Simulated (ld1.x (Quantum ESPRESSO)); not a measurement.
# Th: RRKJ pseudisation with LDA (PZ), scalar-relativistic reference atom.

ld1.x (Quantum ESPRESSO) 7.5 was run on this input:

```
&input
   title='Th', zed=90., rel=1, dft='PZ', iswitch=3,
   config='[Rn] 5f0 6d2 7s2 7p0',
   nld=4, rlderiv=4.55, eminld=-2.0, emaxld=5.0, deld=0.02
 /
 &inputp
   pseudotype=2, tm=.false., rho0=0.02, lloc=-2, rcloc=1.50,
   nlcc=.true., new_core_ps=.true.,
   file_pseudopw='Th.UPF', file_wfcaegen='ae.wfc', file_wfcncgen='nc.wfc', file_beta='beta', file_chi='chi'
 /
4
7S  1  0   2.00   0.00  3.20  3.20  0.0
7P  2  1   0.00   0.00  4.20  4.20  0.0
6D  3  2   2.00   0.00  3.00  3.00  0.0
5F  4  3   0.00   0.00  1.80  1.80  0.0
 &test
   configts(1)='5f0 6d2 7s2 7p0'
 /
```

Command:

```bash
ld1.x < Th.in > Th.out
```

The program printed (shortened: banner, matrices, multipoles, cross overlaps and the repeated all-electron block are left out):

```
[... start of the log left out ...]
     s(6S/6S) =  1.000000  <r> =   1.5311  <r2> =    2.6170  r(max) =   1.4017
     s(5D/5D) =  1.000000  <r> =   0.9291  <r2> =    0.9804  r(max) =   0.8396
     s(4F/4F) =  1.000000  <r> =   0.3703  <r2> =    0.1610  r(max) =   0.2975
     s(6P/6P) =  1.000000  <r> =   1.8761  <r2> =    3.9585  r(max) =   1.6698
     s(5F/5F) =  1.000000  <r> =   1.5980  <r2> =    3.2040  r(max) =   1.1476
     s(6D/6D) =  1.000000  <r> =   3.1448  <r2> =   11.6752  r(max) =   2.4295
     s(7S/7S) =  1.000000  <r> =   4.0393  <r2> =   18.3962  r(max) =   3.4910
     s(7P/7P) =  1.000000  <r> =   5.8437  <r2> =   38.9934  r(max) =   4.8924

     ------------------------ End of All-electron run ------------------------

     --------------------- Generating NC pseudopotential ---------------------

      Generating local potential from pseudized AE potential:
      Matching radius rcloc =   1.5000
      Enforcing V''(0)=0 (lloc=-2)

      Local pseudo, rcloc= 1.492 Estimated cut-off energy=    14.15 Ry

      Computing core charge for nlcc:

       r > 2.49 : true rho core
      Core charge pseudized with two Bessel functions
      Integrated core pseudo-charge :  12.53
     Message from routine compute phi:
     negative determinant

      ld=   0.129739 f2ae -0.329375 faenor  0.286169
           0        1290        1289   99.503252260916938

 %%%%%%%%%%%%%%%%%%%%%%%%%%%%%%%%%%%%%%%%%%%%%%%%%%%%%%%%%%%%%%%%%%%%%%%%%%%%%%
     Error in routine compute_chi (1):
     n is too large
 %%%%%%%%%%%%%%%%%%%%%%%%%%%%%%%%%%%%%%%%%%%%%%%%%%%%%%%%%%%%%%%%%%%%%%%%%%%%%%

     stopping ...
```

The run stopped because the Bessel-function wave could not be built (negative determinant in compute_phi), and the routine for χ then failed on it.

The run took about 0.21 s on one core of a shared server CPU.
